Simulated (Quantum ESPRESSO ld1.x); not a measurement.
ld1.x (Quantum ESPRESSO 7.5) input

```
 &input
    zed=69.0,
    iswitch=1,
    rel=1,
    lsd=1,
    dft='PW',
    config='[Xe] 4f11',
    verbosity='high',
    prefix='ld1',
    max_out_wfc=37,
    file_charge='ld1.rho',
 /
```

Output (excerpt):

```
     Program LD1 v.7.5 starts

     --------------------------- All-electron run ----------------------------

     scalar relativistic calculation

     atomic number is 69.00
     dft =PW   lsd =1 sic =0 latt =0  beta=0.20 tr2=1.0E-14
     Exchange-correlation= PW
                           (   1   4   0   0   0   0   0)
     mesh =2105 r(mesh) =  99.27497 a.u. xmin = -8.00 dx = 0.00800
     1 Ry =  13.60569312 eV, c = 137.03599908

     n l     nl                  e(Ry)          e(Ha)          e(eV)
     1 0     1S 1( 1.00)   -4358.018215700   -2179.009107850 -59293.8584672
     2 0     2S 1( 1.00)    -738.773440221    -369.386720110 -10051.5247151
     2 1     2P 1( 3.00)    -653.001112205    -326.500556103  -8884.5327416
     3 0     3S 1( 1.00)    -169.331792033     -84.665896017  -2303.8763984
     3 1     3P 1( 3.00)    -143.364036931     -71.682018465  -1950.5670914
     4 0     4S 1( 1.00)     -36.725151383     -18.362575691   -499.6711396
     4 1     4P 1( 3.00)     -28.164341436     -14.082170718   -383.1953866
     3 2     3D 1( 5.00)    -111.231279016     -55.615639508  -1513.3786480
     5 0     5S 1( 1.00)      -7.519414284      -3.759707142   -102.3068432
     5 1     5P 1( 3.00)      -5.385460316      -2.692730158    -73.2729204
     4 2     4D 1( 5.00)     -16.792245008      -8.396122504   -228.4701324
     4 3     4F 1( 7.00)      -4.278947592      -2.139473796    -58.2180478
     1 0     1S 2( 1.00)   -4358.018263115   -2179.009131557 -59293.8591123
     2 0     2S 2( 1.00)    -738.768296685    -369.384148342 -10051.4547337
     2 1     2P 2( 3.00)    -652.997304338    -326.498652169  -8884.4809330
     3 0     3S 2( 1.00)    -169.222160653     -84.611080326  -2302.3847875
     3 1     3P 2( 3.00)    -143.254861350     -71.627430675  -1949.0816819
     4 0     4S 2( 1.00)     -36.511737718     -18.255868859   -496.7674988
     4 1     4P 2( 3.00)     -27.955595367     -13.977797684   -380.3552516
     3 2     3D 2( 5.00)    -111.146171909     -55.573085954  -1512.2207068
     5 0     5S 2( 1.00)      -7.428855224      -3.714427612   -101.0747244
     5 1     5P 2( 3.00)      -5.318286595      -2.659143297    -72.3589753
     4 2     4D 2( 5.00)     -16.589749949      -8.294874975   -225.7150468
     4 3     4F 2( 4.00)      -4.095107796      -2.047553898    -55.7167800

     final scf error:  4.7E-15 reached in  27 iterations

     Etot =  -27111.416636 Ry,  -13555.708318 Ha, -368869.614882 eV
     Total magnetization:    3.00 Bohr mag.

     Ekin =   29466.453408 Ry,   14733.226704 Ha,  400911.522492 eV
     Encl =  -66395.790802 Ry,  -33197.895401 Ha, -903360.754313 eV
     Eh   =   10367.489052 Ry,    5183.744526 Ha,  141056.874496 eV
     Exc  =    -549.568294 Ry,    -274.784147 Ha,   -7477.257556 eV
```

Run on one thread of a shared host, so times are rough (Intel(R) Xeon(R) Processor @ 2.60GHz): 0.61 s of CPU time, 1.7 s wall, 27 iterations on 2105 mesh points.
